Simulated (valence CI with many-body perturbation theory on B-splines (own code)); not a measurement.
## Level structure of Cn CVII

Calculated by valence CI with perturbative core correlation (CI+MBPT): four valence electrons over a frozen Dirac-Fock core [He], a basis of 11 s, 11 p, 10 d, 8 f, 5 g, 2 h functions for each j, with the one-electron correlation potential Σ1, the two-electron term Σ2, the three-electron term Σ3, Breit, model QED; selected CI, second order for the rest, scaled by the run's own slope (own B-spline code, finite nucleus).

No measured spectrum was set against this ion. As an estimate, large intervals hold to a few tenths of a per cent, small ones and those within an open d or f shell to about a per cent. Among the levels kept, up to 1900 cm⁻¹ of a level comes from second order outside the variational space, and about a tenth of that is noise between levels of different J, which matters for small intervals. The start configuration was taken from a lighter ion of the sequence.

Levels 46 to 90 of 91, with energies above the lowest level, (2s^2 2p1/2^2) J=0. "Leading %" is the weight of the configuration and term that name the level; weights of strongly mixed levels are sums over their largest components and can fall short. In the jj column 3d3/2^4 stands for four electrons in 3d with j = 3/2. Lifetimes count E1, E2, E3, M1 and M2 decay at the calculated energies, and are blank where another channel may lead or the interval is too uncertain; long ones can be off by a factor of two.

| No. | Configuration | Term | J | E (Ry) | Leading % | Second component | Lifetime | g | Leading jj |
| --- | --- | --- | --- | --- | --- | --- | --- | --- | --- |
| 46 | 2s2p²4p | ³P° | 0 | 3034.6 | 55 | 38 % 2s2p²4p ⁵D° | 1.10 fs |  | 2s 2p1/2^2 4p1/2 (100 %) |
| 47 | 2s2p²4p | ³P° | 1 | 3034.7 | 33 | 19 % 2s2p²4p ⁵D° | 417 as | 1.258 | 2s 2p1/2^2 4p1/2 (100 %) |
| 48 | 2s²2p3s | ³P° | 2 | 3081.9 | 98 |  | 634 as | 1.421 | 2s^2 2p3/2 3s (98 %) |
| 49 | 2s²2p3s | ¹P° | 1 | 3083.3 | 66 | 33 % 2s²2p3s ³P° | 323 as | 1.071 | 2s^2 2p3/2 3s (98 %) |
| 50 | 2s²2p3p | ³D | 2 | 3094.9 | 42 | 28 % 2s²2p3p ¹D | 6.94 fs | 1.094 | 2s^2 2p3/2 3p1/2 (84 %) |
| 51 | 2s²2p3p | ³P | 1 | 3095.4 | 45 | 26 % 2s²2p3p ³S | 7.68 fs | 1.412 | 2s^2 2p3/2 3p1/2 (89 %) |
| 52 | 2s²2p4p | ³P | 1 | 3098.4 | 45 | 27 % 2s²2p4p ³S | 3.11 fs | 1.502 | 2s^2 2p1/2 4p3/2 (90 %) |
| 53 | 2s²2p4p | ³D | 2 | 3098.9 | 42 | 28 % 2s²2p4p ¹D | 3.64 fs | 1.114 | 2s^2 2p1/2 4p3/2 (85 %) |
| 54 | 2s²2p4d | ³F° | 2 | 3101.5 | 75 | 20 % 2s²2p4d ¹D° | 816 as | 0.714 | 2s^2 2p1/2 4d3/2 (100 %) |
| 55 | 2s²2p4d | ³D° | 1 | 3102.3 | 50 | 33 % 2s²2p4d ¹P° | 165 as | 0.841 | 2s^2 2p1/2 4d3/2 (100 %) |
| 56 | 2s2p²3s | ⁵P | 2 | 3105.9 | 83 | 8 % 2s2p²3s ³P | 745 as | 1.665 | 2s 2p1/2 2p3/2 3s (99 %) |
| 57 | 2s2p²3s | ³D | 3 | 3108.2 | 66 | 34 % 2s2p²3s ⁵P | 658 as | 1.348 | 2s 2p1/2 2p3/2 3s (100 %) |
| 58 | 2s2p²3s | ³P | 1 | 3110.6 | 57 | 22 % 2s2p²3s ⁵P | 344 as | 1.495 | 2s 2p1/2 2p3/2 3s (95 %) |
| 59 | 2s2p²3s | ³D | 2 | 3112.9 | 39 | 37 % 2s2p²3s ³P | 351 as | 1.137 | 2s 2p1/2 2p3/2 3s (98 %) |
| 60 | 2s2p²3p | ⁵P° | 1 | 3117.1 | 39 | 30 % 2s2p²3p ⁵D° | 662 as | 1.801 | 2s 2p1/2 2p3/2 3p1/2 (100 %) |
| 61 | 2s2p²3p | ⁵D° | 2 | 3117.6 | 43 | 27 % 2s2p²3p ³D° | 399 as | 1.260 | 2s 2p1/2 2p3/2 3p1/2 (100 %) |
| 62 | 2s2p²3p | ³D° | 3 | 3119.0 | 32 | 29 % 2s2p²3p ³F° | 280 as | 1.125 | 2s 2p1/2 2p3/2 3p1/2 (100 %) |
| 63 | 2s2p²3s | ³D | 1 | 3120.8 | 51 | 43 % 2s2p²3s ¹P | 240 as | 0.721 | 2s 2p1/2 2p3/2 3s (100 %) |
| 64 | 2s2p²3s | ³P | 0 | 3121.2 | 100 |  | 234 as |  | 2s 2p1/2 2p3/2 3s (100 %) |
| 65 | 2s2p²3s | ¹D | 2 | 3122.7 | 42 | 36 % 2s2p²3s ³P | 391 as | 1.134 | 2s 2p1/2 2p3/2 3s (99 %) |
| 66 | 2s²2p4d | ³P° | 2 | 3123.1 | 48 | 36 % 2s²2p4d ³D° | 262 as | 1.290 | 2s^2 2p1/2 4d5/2 (100 %) |
| 67 | 2s²2p4d | ³F° | 3 | 3123.1 | 44 | 33 % 2s²2p4d ¹F° | 251 as | 1.071 | 2s^2 2p1/2 4d5/2 (100 %) |
| 68 | 2s2p²3s | ³P | 1 | 3123.2 | 77 | 14 % 2s2p²3s ⁵P | 418 as | 1.519 | 2s 2p1/2 2p3/2 3s (99 %) |
| 69 | 2s²2p4f | ³G | 3 | 3124.3 | 74 | 19 % 2s²2p4f ¹F | 507 as | 0.784 | 2s^2 2p1/2 4f5/2 (100 %) |
| 70 | 2s²2p4f | ³F | 2 | 3124.4 | 44 | 33 % 2s²2p4f ¹D | 489 as | 0.889 | 2s^2 2p1/2 4f5/2 (100 %) |
| 71 | 2s2p²3p | ³P° | 2 | 3127.5 | 42 | 14 % 2s2p²3p ¹D° | 321 as | 1.364 | 2s 2p1/2 2p3/2 3p1/2 (95 %) |
| 72 | 2s2p²3p | ³F° | 2 | 3130.7 | 43 | 21 % 2s2p²3p ¹D° | 330 as | 0.875 | 2s 2p1/2 2p3/2 3p1/2 (99 %) |
| 73 | 2s2p²3p | ³D° | 1 | 3130.8 | 58 | 16 % 2s2p²3p ³P° | 213 as | 0.842 | 2s 2p1/2 2p3/2 3p1/2 (100 %) |
| 74 | 2s2p²3p | ³P° | 0 | 3131.0 | 50 | 28 % 2s2p²3p ⁵D° | 196 as |  | 2s 2p1/2 2p3/2 3p1/2 (100 %) |
| 75 | 2s²2p4f | ³G | 4 | 3134.0 | 42 | 33 % 2s²2p4f ¹G | 532 as | 1.049 | 2s^2 2p1/2 4f7/2 (100 %) |
| 76 | 2s²2p4f | ³D | 3 | 3134.0 | 54 | 30 % 2s²2p4f ³F | 530 as | 1.199 | 2s^2 2p1/2 4f7/2 (100 %) |
| 77 | 2s2p²4p | ³D° | 1 | 3135.5 | 25 | 19 % 2s2p²4p ¹P° | 648 as | 1.158 | 2s 2p1/2^2 4p3/2 (87 %) |
| 78 | 2s2p²4p | ³P° | 2 | 3136.4 | 36 | 16 % 2s2p²4p ⁵P° | 2.55 fs | 1.450 | 2s 2p1/2^2 4p3/2 (94 %) |
| 79 | 2s2p²4d | ³D | 1 | 3139.1 | 49 | 32 % 2s2p²4d ⁵F | 884 as | 0.502 | 2s 2p1/2^2 4d3/2 (100 %) |
| 80 | 2s2p²4d | ³D | 2 | 3139.1 | 30 | 16 % 2s2p²4d ³F | 813 as | 1.056 | 2s 2p1/2^2 4d3/2 (100 %) |
| 81 | 2s2p²3p | ¹P° | 1 | 3140.8 | 25 | 16 % 2s2p²3p ³D° | 276 as | 1.102 | 2s 2p1/2 2p3/2 3p1/2 (86 %) |
| 82 | 2s2p²4d | ³D | 3 | 3160.2 | 40 | 15 % 2s2p²4d ⁵D | 274 as | 1.297 | 2s 2p1/2^2 4d5/2 (100 %) |
| 83 | 2p³3s | ³P° | 2 | 3160.4 | 49 | 22 % 2p³3s ⁵S° | 490 as | 1.423 | 2p1/2^2 2p3/2 3s (98 %) |
| 84 | 2s2p²4d | ³D | 2 | 3160.9 | 27 | 23 % 2s2p²4d ³F | 281 as | 1.061 | 2s 2p1/2^2 4d5/2 (100 %) |
| 85 | 2s2p²4f | ³F° | 3 | 3161.4 | 29 | 16 % 2s2p²4f ³G° | 506 as | 1.011 | 2s 2p1/2^2 4f5/2 (100 %) |
| 86 | 2s2p²4f | ³F° | 2 | 3161.6 | 48 | 29 % 2s2p²4f ⁵G° | 504 as | 0.663 | 2s 2p1/2^2 4f5/2 (100 %) |
| 87 | 2p³3s | ¹P° | 1 | 3162.0 | 32 | 27 % 2p³3s ³D° | 287 as | 1.074 | 2p1/2^2 2p3/2 3s (97 %) |
| 88 | 2p³3p | ³D | 2 | 3170.2 | 26 | 20 % 2p³3p ³F | 146 as | 1.090 | 2p1/2^2 2p3/2 3p1/2 (98 %) |
| 89 | 2p³3p | ³P | 1 | 3170.5 | 33 | 18 % 2p³3p ⁵P | 149 as | 1.408 | 2p1/2^2 2p3/2 3p1/2 (98 %) |
| 90 | 2s2p²4f | ³F° | 4 | 3171.0 | 41 | 16 % 2s2p²4f ⁵D° | 531 as | 1.218 | 2s 2p1/2^2 4f7/2 (100 %) |

The calculation behind this took 3.1 min of wall time on one thread of Arm Neoverse N1. The host was shared, so the time is rough.
